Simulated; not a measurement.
NbC8⁺. Charge 1, multiplicity 1. Geometry PBE-D4/def2-SVP, basis def2-TZVP.

```csv
atom,x (Å),y (Å),z (Å)
Nb1,0.164,-2.840,-0.699
C2,0.104,1.434,-1.009
C3,-0.187,-0.685,1.493
C4,-0.037,2.483,-0.158
C5,-0.073,-1.873,0.866
C6,0.218,-1.033,-1.412
C7,-0.159,1.662,0.858
C8,-0.238,0.581,1.635
C9,0.209,0.272,-1.573
```

```csv
run,HOMO (eV),LUMO (eV)
A,-10.44,-7.97
B,-9.51,-8.73
C,-12.55,-5.91
D,-12.27,-5.95
E,-9.69,-8.63
F,-9.59,-8.89
```

In the def2 sets Nb takes a core potential; there is no spin–orbit coupling. LC-ωPBE has ω = 0.4 bohr⁻¹. No other spin state of charge 1 was run. The structure comes from a short search, and lower isomers may exist.

Question: The runs used LC-ωPBE, PBE, PBE0, r2SCAN, revPBE, ωB97X-V. Estimate which is which.

Answer: A PBE0 (25 % exact exchange); B revPBE (0 % exact exchange); C LC-ωPBE (range-separated); D ωB97X-V (range-separated); E r2SCAN (0 % exact exchange); F PBE (0 % exact exchange). Exact exchange lowers occupied and raises empty levels; among semilocal functionals meta-GGAs tend to open the gap a little, and such runs are hard to tell apart. The gap grows from 0.70 eV (PBE) to 6.64 eV (LC-ωPBE). The restricted singlet is unstable towards broken spin symmetry in Hartree–Fock (as tested in another run); at PBE0-D4/def2-TZVP, revPBE-D4/def2-TZVP, LC-ωPBE/def2-TZVP, ωB97X-V/def2-TZVP and others this wasn't settled.

Timing: 6 timed runs behind this (inputs of 9 atoms) took 3 to 18 s of wall time each (median 6 s), on 4 threads of Intel Xeon at 2.6 GHz. Of these: revPBE-D4/def2-TZVP single point, 3 s; PBE-D4/def2-TZVP single point, 4 s; PBE0-D4/def2-TZVP single point, 8.5 s; wB97X-V/def2-TZVP single point, 18 s. The times give a sense of scale, and aren't a controlled comparison. The hosts were shared with other jobs. The program was a development build.
